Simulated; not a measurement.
Consider the substitution at a C–C bond: `C=CCCCCCCCC` + `BNCO` → `BNCOC=C` + `CCCCCCCC`.

Gas-phase electronic energies from the program, PBE0-D4/def2-TZVP geometries. CBS: MP2 limit from def2 TZ/QZ plus the TZ coupled-cluster correction, frozen cores. DFT in def2-TZVPP. Each species was taken in one conformer, which may not be the lowest.

`C=CCCCCCCCC`:

```xyz
30

C     1.719    2.036    1.294
C     0.977    2.522    0.309
C     1.189    2.246   -1.142
C    -0.023    1.674   -1.881
C    -0.475    0.297   -1.403
C    -1.451    0.326   -0.232
C    -1.881   -1.055    0.271
C    -1.075   -1.587    1.453
C     0.414   -1.804    1.214
C     0.724   -2.877    0.183
H     2.554    1.371    1.097
H     1.523    2.285    2.331
H     0.148    3.186    0.552
H     2.039    1.566   -1.259
H     1.473    3.185   -1.634
H     0.238    1.622   -2.942
H    -0.861    2.379   -1.811
H    -0.961   -0.228   -2.232
H     0.408   -0.300   -1.150
H    -2.335    0.887   -0.554
H    -1.020    0.894    0.599
H    -2.928   -1.010    0.586
H    -1.855   -1.771   -0.559
H    -1.196   -0.888    2.289
H    -1.519   -2.534    1.783
H     0.878   -2.082    2.166
H     0.881   -0.857    0.925
H     0.326   -2.624   -0.802
H     1.801   -3.023    0.073
H     0.287   -3.837    0.475
```

`BNCO`:

```xyz
10

B     0.740   -0.570   -1.264
N     0.511    0.319   -0.224
C    -0.718    0.478    0.506
O    -0.591    0.132    1.859
H    -0.158   -1.281   -1.616
H     1.820   -0.603   -1.775
H     1.253    0.921    0.105
H    -1.478   -0.123   -0.004
H    -1.035    1.523    0.506
H    -0.345   -0.796    1.907
```

`BNCOC=C`:

Cartesian coordinates in Å:
```
B -2.441 -1.027 -0.590
N -1.337 -0.303 -1.020
C -0.075 -0.240 -0.369
O 0.087 1.053 0.184
C 1.258 1.295 0.801
C 2.275 0.460 0.990
H -2.341 -1.686 0.404
H -3.448 -0.979 -1.232
H -1.398 0.273 -1.847
H 0.749 -0.423 -1.070
H -0.047 -0.994 0.424
H 1.288 2.320 1.156
H 3.151 0.821 1.511
H 2.280 -0.569 0.658
```

`CCCCCCCC`:

Cartesian coordinates in Å:
```
C 1.047 2.633 -2.919
C 0.990 2.104 -1.496
C 0.584 0.641 -1.420
C 0.527 0.100 -0.001
C 0.112 -1.360 0.064
C 0.140 -1.959 1.466
C -0.772 -1.281 2.482
C -2.243 -1.296 2.097
H 1.768 2.071 -3.519
H 1.340 3.685 -2.947
H 0.074 2.546 -3.410
H 1.967 2.231 -1.016
H 0.285 2.704 -0.908
H 1.286 0.040 -2.011
H -0.397 0.513 -1.896
H 1.510 0.220 0.473
H -0.166 0.714 0.585
H 0.779 -1.947 -0.578
H -0.888 -1.471 -0.370
H -0.133 -3.020 1.401
H 1.169 -1.933 1.842
H -0.648 -1.783 3.447
H -0.446 -0.248 2.641
H -2.429 -0.724 1.185
H -2.593 -2.317 1.922
H -2.862 -0.863 2.886
```

```tsv
level	ΔE (kJ/mol)
ωB97X-V	4.0
r2SCAN	-5.3
PBE0	-3.5
SCS-MP2/def2-QZVPP	9.8
```

Q: What does CCSD(T)/CBS give? (Best estimate.)

A: The calculation gave: +11.3 kJ/mol. The listed levels differ from it by -7.3, -16.6, -14.8, -1.5 kJ/mol.

Largest T1 diagnostic among the species: 0.013.

The D4 term adds +12.7 kJ/mol with B3LYP and +8.4 kJ/mol with PBE0; it sums over pairs of atoms, weighted by their polarisabilities, and B3LYP, whose exchange is more repulsive, gets the larger term. In def2-TZVPP, CCSD(T) changes the Hartree–Fock value by +21.2 kJ/mol (the triples alone add +1.5 kJ/mol) and MP2 changes it by +24.4 kJ/mol.

B3LYP here is the variant with VWN-RPA as its local correlation; programs differ in this.

CCSD(T)/CBS has its own doubt, a few kJ/mol and more with outer-core shells, so smaller differences from it don't rank the levels.

Wall-clock times of runs on species here (10 to 30 atoms): PBE0-D4/def2-TZVPP single point (4 runs), 2.5 to 12 s each on 2 to 6 threads, plus one NVIDIA H100 GPU for 2 of the runs; wB97X-V/def2-TZVPP single point (4 runs), 3.2 to 13 s each on 2 to 6 threads, plus one NVIDIA H100 GPU for 2 of the runs; PBE0-D4/def2-TZVP relaxation (4 runs), 12 to 63 s each on 2 to 6 threads, plus one NVIDIA H100 GPU for 2 of the runs; MP2/def2-QZVPP single point (4 runs), 9 to 32 s each on 2 to 6 threads, plus one NVIDIA H100 GPU for 2 of the runs; PBE0-D4/def2-TZVP vibrational analysis, 1.9 min on 2 threads; CCSD(T)/def2-TZVPP single point (4 runs), 26 s to 7.6 min each on 2 to 6 threads, plus one NVIDIA H100 GPU for 2 of the runs. They ran on various AMD EPYC, Arm Neoverse and Intel Xeon processors (where recorded). Some hosts and some GPUs were shared, so the times are rough. The program was a development build.
